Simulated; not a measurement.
Isolated molecules relaxed with PBE0-D4/def2-TZVP; ΔE leaves out vibrations. CCSD(T)/CBS is the MP2 limit (def2-TZVPP, def2-QZVPP) plus CCSD(T) − MP2 in def2-TZVPP, frozen cores. Functionals use def2-TZVPP. HSE06 is defined as in plane-wave codes. For Se outer-core shells are correlated without core-valence functions, which leaves a few kJ/mol of doubt a bond. Scalar relativity is left out up to krypton. One conformer a species, not always the lowest.

Reaction (substitution at a C–B bond): `C=CB(C)Cl` + H₂Se → `C[SeH]` + `C=CBCl`

```json
{"level": "LDA (SPW92)", "ΔE (kJ/mol)": "66.6", "difference from CCSD(T)/CBS": "11.6"}
{"level": "r2SCAN-D4", "ΔE (kJ/mol)": "58.4", "difference from CCSD(T)/CBS": "3.4"}
{"level": "CAM-B3LYP-D4", "ΔE (kJ/mol)": "56.9", "difference from CCSD(T)/CBS": "1.9"}
{"level": "B2PLYP", "ΔE (kJ/mol)": "50.4", "difference from CCSD(T)/CBS": "-4.6"}
{"level": "PBE-QIDH", "ΔE (kJ/mol)": "55.0", "difference from CCSD(T)/CBS": "0.0"}
{"level": "revPBE", "ΔE (kJ/mol)": "47.0", "difference from CCSD(T)/CBS": "-8.0"}
{"level": "BLYP", "ΔE (kJ/mol)": "45.7", "difference from CCSD(T)/CBS": "-9.3"}
{"level": "r2SCAN", "ΔE (kJ/mol)": "57.4", "difference from CCSD(T)/CBS": "2.4"}
{"level": "PBE0", "ΔE (kJ/mol)": "54.0", "difference from CCSD(T)/CBS": "-1.0"}
{"level": "HSE06", "ΔE (kJ/mol)": "53.8", "difference from CCSD(T)/CBS": "-1.2"}
{"level": "LC-ωPBE", "ΔE (kJ/mol)": "57.4", "difference from CCSD(T)/CBS": "2.4"}
{"level": "HF/def2-SVP", "ΔE (kJ/mol)": "59.1", "difference from CCSD(T)/CBS": "4.1"}
{"level": "CCSD/def2-SVP", "ΔE (kJ/mol)": "65.9", "difference from CCSD(T)/CBS": "10.9"}
{"level": "CCSD(T)/def2-SVP", "ΔE (kJ/mol)": "65.6", "difference from CCSD(T)/CBS": "10.6"}
{"level": "SCS-MP2/def2-TZVPP", "ΔE (kJ/mol)": "48.5", "difference from CCSD(T)/CBS": "-6.5"}
{"level": "MP2/CBS(def2)", "ΔE (kJ/mol)": "54.8", "difference from CCSD(T)/CBS": "-0.2"}
{"level": "CCSD(T)/CBS", "ΔE (kJ/mol)": "55.0", "difference from CCSD(T)/CBS": "0"}
```

Largest T1 diagnostic among the species: 0.012.

The D4 term adds +4.5 kJ/mol with B3LYP and +2.6 kJ/mol with PBE0; it sums over pairs of atoms, weighted by their polarisabilities, and B3LYP, whose exchange is more repulsive, gets the larger term. At CCSD(T), def2-SVP lies +10.6 kJ/mol from the extrapolated value and def2-TZVPP −2.1 kJ/mol. From BLYP to BHLYP (50 % exact exchange), in def2-TZVPP and without D4, ΔE moves by +5.6 kJ/mol.

B3LYP here is the variant with VWN-RPA as its local correlation; programs differ in this.

CCSD(T)/CBS has its own doubt, a few kJ/mol and more with outer-core shells, so smaller differences from it don't rank the levels.

Wall-clock times of runs on species here (3 to 11 atoms): LC-wPBE/def2-TZVPP single point (2 runs), 0.72 to 2.1 s each on 2 to 4 threads; PBE0-D4/def2-TZVPP single point (4 runs), 0.56 to 2.4 s each on 2 to 4 threads; B3LYP-D4/def2-TZVPP single point (4 runs), 0.81 to 3.9 s each on 2 to 4 threads; CCSD(T)/def2-QZVPP single point, 7.5 s on 2 threads; MP2/def2-QZVPP single point (3 runs), 9.5 to 28 s each on 2 to 4 threads; PBE0-D4/def2-TZVP vibrational analysis (4 runs), 4.5 s to 2 min each on 2 to 4 threads. They ran on AMD EPYC 7R13 or Arm Neoverse V2 (where recorded). Some hosts were shared, and the program was a development build.
